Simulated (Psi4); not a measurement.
C₃H₃O₃ (SMILES O=C1O[CH]CO1), doublet, at a GFN2-xTB geometry.

Here is a job for Psi4.
```
memory 2 GB

molecule {
0 2
  O     1.95344729   -0.29314803    0.27289880
  C     0.79299824   -0.11292920    0.10766848
  O     0.23825356    1.07942746   -0.22676979
  C    -1.10088334    0.92262526   -0.37404626
  C    -1.43919525   -0.48488250   -0.03500315
  O    -0.16688872   -1.05061609    0.22414532
  H    -1.72009414    1.79256801   -0.35188862
  H    -2.07892253   -0.59034314    0.85655697
  H    -1.91699830   -1.03641298   -0.85857754
}

set basis 3-21g
set reference uks

energy('b3lyp')
print_variables()
```

Task: Estimate the dipole moment that B3LYP/3-21G in Psi4 1.11 returns for this input.

Result: 4.62 D

Task: Estimate the nuclear repulsion energy that B3LYP/3-21G returns for this input.

Result: 238.1740 Eh

Task: What is the computed total energy (B3LYP/3-21G)?

Result: -339.830164 Ha

These values belong to the state on which the SCF converged, which isn't shown to be the lowest.
